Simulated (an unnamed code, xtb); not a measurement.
Two structures of CH6GeOSn

Structure a is a singlet given by its coordinates and structure b is a singlet given by its coordinates. Both are isolated molecules in the gas phase, relaxed with BLYP-D3(BJ)/def2-SVP.

a (Å):

```xyz
10

C    -0.4615    0.1046   -0.8210
Ge   -1.3860   -1.3159   -1.8398
O    -0.8851   -2.9316   -1.1742
Sn   -1.1314   -3.6827    0.6997
H    -0.7691    0.0522    0.2414
H     0.6348   -0.0347   -0.8906
H    -0.7221    1.1046   -1.2213
H    -0.9579   -1.3182   -3.3376
H    -2.0347   -2.2200    1.3594
H    -2.9358   -1.1714   -1.7194
```

Close contacts (Å): C1–Ge2 1.98, Ge2–O3 1.82, O3–Sn4 2.03, C1–H5 1.11, C1–H6 1.11, C1–H7 1.11, Ge2–H8 1.56, Ge2–H10 1.56, Sn4–H9 1.84.

b (Å):

```yaml
atoms:
  - { symbol: C, position_ang: [-0.8877, 0.7040, -0.9761] }
  - { symbol: Ge, position_ang: [-1.0200, -2.9147, -0.6707] }
  - { symbol: O, position_ang: [-2.4093, -2.0785, -1.4612] }
  - { symbol: Sn, position_ang: [-2.7989, -0.1126, -1.8619] }
  - { symbol: H, position_ang: [-0.8212, 0.4194, 0.0957] }
  - { symbol: H, position_ang: [-0.0140, 0.2578, -1.4972] }
  - { symbol: H, position_ang: [-0.8290, 1.8080, -1.0581] }
  - { symbol: H, position_ang: [0.2946, -2.6451, -1.4664] }
  - { symbol: H, position_ang: [-0.8515, -2.4108, 0.7961] }
  - { symbol: H, position_ang: [-1.3473, -4.4344, -0.6792] }
```

Close contacts (Å): C1–Sn4 2.26, Ge2–O3 1.80, O3–Sn4 2.04, C1–H5 1.11, C1–H6 1.11, C1–H7 1.11, Ge2–H8 1.56, Ge2–H9 1.56, Ge2–H10 1.55.

Energies in hartree; the thermal terms are from BLYP-D3(BJ)/def2-SVP harmonic frequencies (ideal gas, rigid rotor, one conformer each, 298.15 K, 1 atm) and include the zero-point energy:

```
                               a            b
E, CCSD(T)/def2-SVP  −2405.325823  −2405.323843
    E, MP2/def2-SVP  −2405.267836  −2405.266479
  E, MP2/def2-TZVPP  −2406.011530  −2406.010639
  zero-point energy      0.059043      0.059354
       H(298 K) − E      0.067740      0.068342
       G(298 K) − E      0.024462      0.024281
```

Q: Correct the CCSD(T) difference for the basis set by the MP2 change, then work out ΔE, ΔE₀, ΔH and ΔG for a → b in kcal/mol (1 Eh = 627.51 kcal/mol) and the equilibrium ratio [b]/[a].

A: 1. Differences b − a: CCSD(T) +0.001980, MP2 in the small set +0.001357, MP2 in the large set +0.000891 Eh.
2. ΔE = +0.001980 + (+0.000891 − (+0.001357)) = +0.001514 Eh = +0.95 kcal/mol.
3. ΔE₀ = ΔE + ΔZPE = +0.001514 + (+0.000311) Eh = +1.15 kcal/mol.
4. ΔH = ΔE + (+0.000602) Eh = +1.33 kcal/mol.
5. ΔG = ΔE + (−0.000181) Eh = +0.84 kcal/mol, so ΔS = (ΔH − ΔG)/T = +6.9 J/(mol K).
6. kT = 0.9442 mEh, so K = [b]/[a] = exp(−ΔG/kT) = exp(−1.41) ≈ 0.24.

The two are too close for this level to say which is favoured. An error of 1 kcal/mol in ΔG would change K by a factor of 5.4. Mirror images and further conformers aren't counted.

Other levels gave ΔE = +0.9 (BLYP-D3(BJ)/def2-SVP); +1.9 (HF/def2-SVP); +0.9 (MP2/def2-SVP); +1.2 (CCSD(T)/def2-SVP) kcal/mol. The correlated steps freeze 15 core orbitals; the filled d shell of Ge and Sn is correlated, in a basis made for valence electrons. Atoms past krypton carry core potentials in the def2 sets, without spin–orbit terms. Programs: unnamed code.

Hardware: 14 timed runs behind this (inputs of 10 atoms), on 2 threads of Arm Neoverse V1. The unnamed code was a development build.
